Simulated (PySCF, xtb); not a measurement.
C4H7BFN, SMILES CCC1=NCB1F.

GFN2-xTB run with xtb at its own geometry gives an orbital gap of 3.13 eV and a dipole moment of 1.82 D.

The structure is a stationary point at r2SCAN-D4/def2-SVP. The structure was generated by enumeration, and PubChem lists no compound with its InChIKey, so it may never have been made. Other conformers were not sampled.

Problem. What does PySCF with ωB97X/def2-TZVP give? (Estimate from the structure and the level; the computed values follow.)

Solution. gap 10.85 eV (levels -9.80 and 1.06 eV), dipole 1.47 D.
